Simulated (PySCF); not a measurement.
C$_{4}$H$_{5}$ (SMILES [CH-]1[C@@H]2C[C@H]12), charge -1, singlet, geometry from GFN2-xTB; PySCF with CCSD/3-21G.

A correct input:

Here is a job for PySCF.
```python
from pyscf import gto, scf, cc

mol = gto.M(
    atom='''
C 
C  1 2.275517
C  2 1.495154 1 41.940254
C  2 1.495154 3 60.418642 1 49.609666
H  1 1.162564 4 106.689581 2 148.770884
H  2 1.092070 4 118.802085 3 108.669709
H  2 1.098133 6 112.246803 4 -144.956747
H  3 1.093678 2 123.945399 6 137.032913
H  4 1.093678 2 123.945399 6 -137.032914
''',
    basis='3-21g',
    charge=-1,
    verbose=4,
)

mf = scf.RHF(mol)
mf.kernel()

mycc = cc.CCSD(mf)
mycc.kernel()
print('E(CCSD) = %.10f' % mycc.e_tot)
```

It converges to -153.66448 Eh.

Edit:
```diff
     charge=-1,
+    spin=1,
 )
```

Question: What happens when this is run?

Answer: spin was given the multiplicity 2S+1, but PySCF reads 2S. The program stops before any SCF cycle: `RuntimeError: Electron number 30 and spin 1 are not consistent`.

Edit:
```diff
     charge=-1,
+    max_memory=4,
 )
```

Question: What happens when this is run?

Answer: max_memory was typed in GB, but PySCF reads MB. The program accepts it and gives the same energy as the correct input, -153.66448 Eh, so here the slip does no harm.

Edit:
```diff
 mf = scf.RHF(mol)
-mf.kernel()
+mf.kernel
+print('E =', mf.e_tot)
```

Question: What happens when this is run?

Answer: mf.kernel was named but not called. The script prints E = 0, as no SCF has run by then; the correlated step runs the SCF itself and ends at -153.66448 Eh, so the printed SCF energy alone is wrong.
